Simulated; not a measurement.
Geometry optimisation, DFT PBE, scalar-relativistic, plane waves, PAW.

The input (input.yaml):

```yaml
accuracy: low
crystal:
  lattice:
    - [10.16, 0.0, 0.0]
    - [0.0, 7.184205, 0.0]
    - [0.0, 0.0, 18.388154]
  atoms:
    - { symbol: Th, position: [0.25, 0.25, 0.0543828] }
    - { symbol: Th, position: [0.75, 0.25, 0.0543828] }
    - { symbol: Th, position: [0.25, 0.75, 0.0543828] }
    - { symbol: Th, position: [0.75, 0.75, 0.0543828] }
    - { symbol: Th, position: [0.0, 0.0, 0.1520572] }
    - { symbol: Th, position: [0.5, 0.0, 0.1520572] }
    - { symbol: Th, position: [0.0, 0.5, 0.1520572] }
    - { symbol: Th, position: [0.5, 0.5, 0.1520572] }
    - { symbol: Th, position: [0.25, 0.25, 0.2497316] }
    - { symbol: Th, position: [0.75, 0.25, 0.2497316] }
    - { symbol: Th, position: [0.25, 0.75, 0.2497316] }
    - { symbol: Th, position: [0.75, 0.75, 0.2497316] }
    - { symbol: Th, position: [0.0, 0.0, 0.3474059] }
    - { symbol: Th, position: [0.5, 0.0, 0.3474059] }
    - { symbol: Th, position: [0.0, 0.5, 0.3474059] }
    - { symbol: Th, position: [0.5, 0.5, 0.3474059] }
    - { symbol: S, position: [0.1689437, 0.3116636, 0.4741179] }
    - { symbol: H, position: [0.2547858, 0.3425833, 0.5285008] }
basis:
  ecutwfc: 420.0
kpoints:
  mp_grid: { grid: [2, 2, 1] }
hamiltonian:
  xc: pbe
scf:
  occupations: { method: fermi_dirac, width: 0.15 }
  lower_state_search: "off"
relax:
  f_tol: 0.08
  max_steps: 25
  adjacent_minimum: "off"
  constraints: [{ sites: [0, 1, 2, 3] }]
```

Run as:

```bash
$ dft run input.yaml --threads 4 --pin off --max-ram 10240MiB --backend cpu --events-out ev --progress --plain --runs-dir out
```

**Question.** Where does it end, and by what steps?

**Answer.** The run converged. The threshold is loose, so the end isn't yet a minimum. The force dipped under the threshold on the way, but the program's further checks kept it going. Limits of this set-up: coarse k mesh, thin slab, slab without dipole correction, odd electron count without spin, a typed lattice constant that wasn't relaxed here, low accuracy level. After 24 steps the energy has fallen by 1.327 eV; H18 moved furthest, 3.86 Å.

| step | energy less start (eV) | largest force component (eV/Å) | accepted |
| --- | --- | --- | --- |
| 0 | 0.0000 | 1.249 | yes |
| 1 | -0.3627 | 0.790 | yes |
| 2 | -0.5972 | 0.414 | yes |
| 3 | -0.7807 | 0.601 | yes |
| 4 | -0.9235 | 0.676 | yes |
| 5 | -1.0296 | 0.481 | yes |
| 6 | -1.0855 | 0.259 | yes |
| 7 | -1.1137 | 0.388 | yes |
| 8 | -1.1424 | 0.385 | yes |
| 9 | -1.1601 | 0.386 | yes |
| 10 | -1.1693 | 0.322 | yes |
| 11 | -1.1786 | 0.136 | yes |
| 12 | -1.1920 | 0.043 | yes |
| 13 | -1.2092 | 0.045 | yes |
| 14 | -1.2273 | 0.118 | yes |
| 15 | -1.2488 | 0.133 | yes |
| 16 | -1.2684 | 0.194 | yes |
| 17 | -1.2845 | 0.209 | yes |
| 18 | -1.2911 | 0.291 | yes |
| 19 | -1.3079 | 0.257 | yes |
| 20 | -1.3135 | 0.210 | yes |
| 21 | -1.3208 | 0.165 | yes |
| 22 | -1.3249 | 0.166 | yes |
| 23 | -1.3265 | 0.105 | yes |
| 24 | -1.3273 | 0.068 | yes |

```xyz
18
Lattice="10.1600 0.0000 0.0000 0.0000 7.1842 0.0000 0.0000 0.0000 18.3882" Properties=species:S:1:pos:R:3
Th 2.540 1.796 1.000
Th 7.620 1.796 1.000
Th 2.540 5.388 1.000
Th 7.620 5.388 1.000
Th -0.041 -0.008 2.685
Th 5.108 0.000 2.540
Th -0.020 3.597 2.599
Th 5.105 3.589 2.648
Th 2.556 1.791 4.422
Th 7.605 1.799 4.495
Th 2.580 5.394 4.411
Th 7.572 5.379 4.506
Th 0.174 0.013 6.205
Th 5.113 0.000 6.023
Th 0.021 3.573 6.088
Th 4.849 3.589 6.162
S 0.219 1.853 8.436
H -1.098 1.780 8.790
```

Whether the end is a true minimum wasn't checked by a vibrational analysis.

Run time: 2.7 min on 4 threads of Intel(R) Xeon(R) 6975P-C (Granite Rapids) (shared host), peak memory 4.1 GiB.
